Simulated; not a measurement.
Reactions of CH₄F₂SSn (`F[CH](F)[SnH2][SH]`).

Isolated molecules relaxed with PBE0-D4/def2-TZVP; ΔE leaves out vibrations. CBS: MP2 limit from def2 TZ/QZ plus the TZ coupled-cluster correction, frozen cores. This one scheme is used for every species. Double bonds are as drawn, so ΔE can hold a change between cis and trans. DFT in def2-TZVPP. Elements past krypton have def2 core potentials. For Se, Sn outer-core shells are correlated without core-valence functions, which leaves a few kJ/mol of doubt a bond. Scalar relativity is left out up to krypton. One conformer a species, not always the lowest. Close contacts that the SMILES don't draw, and that count in the energies: Al···F 1.99 Å in `F[CH](F)[AlH][SiH3]`.

```json
{"reaction": "`F[CH](F)[SnH2][SH]` + `C/C=C/CF` → `F[CH2][SnH2][SH]` + `C/C=C/C(F)F`", "HF/CBS(def2) (kJ/mol)": "-25", "B2PLYP (kJ/mol)": "-21", "PBE0-D4 (kJ/mol)": "-19", "CCSD(T)/CBS(def2) (kJ/mol)": "-22"}
{"reaction": "`F[CH](F)[SnH2][SH]` + `OCF` → `FCOC(F)F` + `[SH][SnH3]`", "HF/CBS(def2) (kJ/mol)": "-49", "B2PLYP (kJ/mol)": "-23", "PBE0-D4 (kJ/mol)": "-24", "CCSD(T)/CBS(def2) (kJ/mol)": "-18"}
{"reaction": "`F[CH](F)[SnH2][SH]` + `C/C=C/S` → `[SH][SnH2][SH]` + `C/C=C/C(F)F`", "HF/CBS(def2) (kJ/mol)": "-160", "B2PLYP (kJ/mol)": "-136", "PBE0-D4 (kJ/mol)": "-135", "CCSD(T)/CBS(def2) (kJ/mol)": "-139"}
{"reaction": "`F[CH](F)[SnH2][SH]` + H₂O → `[OH][SnH2][SH]` + difluoromethane", "HF/CBS(def2) (kJ/mol)": "-95", "B2PLYP (kJ/mol)": "-78", "PBE0-D4 (kJ/mol)": "-66", "CCSD(T)/CBS(def2) (kJ/mol)": "-71"}
{"reaction": "`F[CH](F)[SnH2][SH]` + CH₃OH → `O[CH2][SnH2][SH]` + difluoromethane", "HF/CBS(def2) (kJ/mol)": "-19", "B2PLYP (kJ/mol)": "-24", "PBE0-D4 (kJ/mol)": "-25", "CCSD(T)/CBS(def2) (kJ/mol)": "-27"}
{"reaction": "`F[CH](F)[SnH2][SH]` + `O[SiH]1N=C1Cl` → `[OH][SnH2][SH]` + `FC(F)[SiH]1N=C1Cl`", "HF/CBS(def2) (kJ/mol)": "83", "B2PLYP (kJ/mol)": "75", "PBE0-D4 (kJ/mol)": "74", "CCSD(T)/CBS(def2) (kJ/mol)": "75"}
{"reaction": "`F[CH](F)[SnH2][SH]` + H–F → trifluoromethane + `[SH][SnH3]`", "HF/CBS(def2) (kJ/mol)": "-63", "B2PLYP (kJ/mol)": "-31", "PBE0-D4 (kJ/mol)": "-30", "CCSD(T)/CBS(def2) (kJ/mol)": "-16"}
{"reaction": "`F[CH](F)[SnH2][SH]` + `C=CCl` → `[SH][SnH2][Cl]` + `C=CC(F)F`", "HF/CBS(def2) (kJ/mol)": "-212", "B2PLYP (kJ/mol)": "-179", "PBE0-D4 (kJ/mol)": "-176", "CCSD(T)/CBS(def2) (kJ/mol)": "-182"}
{"reaction": "`F[CH](F)[SnH2][SH]` + `[SeH]C1CO1` → `[SH][SnH2][SeH]` + `FC(F)C1CO1`", "HF/CBS(def2) (kJ/mol)": "-187", "B2PLYP (kJ/mol)": "-159", "PBE0-D4 (kJ/mol)": "-162", "CCSD(T)/CBS(def2) (kJ/mol)": "-164"}
{"reaction": "`F[CH](F)[SnH2][SH]` + `[SiH3][AlH][PH2]` → `[PH2][SnH2][SH]` + `F[CH](F)[AlH][SiH3]`", "HF/CBS(def2) (kJ/mol)": "4", "B2PLYP (kJ/mol)": "-2", "PBE0-D4 (kJ/mol)": "6", "CCSD(T)/CBS(def2) (kJ/mol)": "-2"}
```

Largest T1 diagnostic: 0.014, for `[SiH3][AlH][PH2]`.

Wall-clock times of runs on species here (2 to 12 atoms): PBE0-D4/def2-TZVPP single point (27 runs), 0.15 to 6.5 s each on 2 to 4 threads; PBE0-D4/def2-TZVP relaxation (27 runs), 0.76 s to 2.4 min each on 2 to 4 threads; CCSD(T)/def2-TZVPP single point (27 runs), 0.25 s to 7.2 min each on 2 to 4 threads, plus one NVIDIA H100 GPU for one of the runs; PBE0-D4/def2-TZVP vibrational analysis (24 runs), 0.8 s to 5.8 min each on 2 to 4 threads. They ran on various AMD EPYC, Arm Neoverse and Intel Xeon processors (where recorded). Some hosts and some GPUs were shared, and the program was a development build.
